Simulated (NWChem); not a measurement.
# AlH5SO2; SMILES of its parts S.[OH][AlH][OH]

```xyz
9

Al     0.0003    -0.7155     0.3361
H      0.0219    -0.5481     1.9141
O      1.2791    -1.4803    -0.5139
H      2.1335    -1.6846    -0.1323
O     -1.5258    -0.7497    -0.4902
H     -1.7435    -1.4516    -1.1070
S      0.0885     1.8221    -0.3315
H     -1.0280     1.3308    -0.9335
H     -0.5973     2.2170     0.7642
```
Atoms are numbered in this order, from 1.

All runs use the structure optimised with PBE0/def2-SVP.

Task: Give the principal values of the shielding tensors (ppm) of Al1, O3, O5, S7 from B3LYP/6-311G** (spherical d), GIAO (NWChem), with their diamagnetic and paramagnetic parts as GIAO splits them.

Result: 
```
atom    σ11    σ22    σ33  isotropic  diamagnetic  paramagnetic
----  -----  -----  -----  ---------  -----------  ------------
Al1   402.2  475.8  490.7      456.3        795.8        -339.6
O3    255.3  289.9  336.7      293.9        388.3         -94.4
O5    242.8  298.2  340.6      293.8        387.4         -93.6
S7    484.3  635.0  740.9      620.1       1056.4        -436.3
```
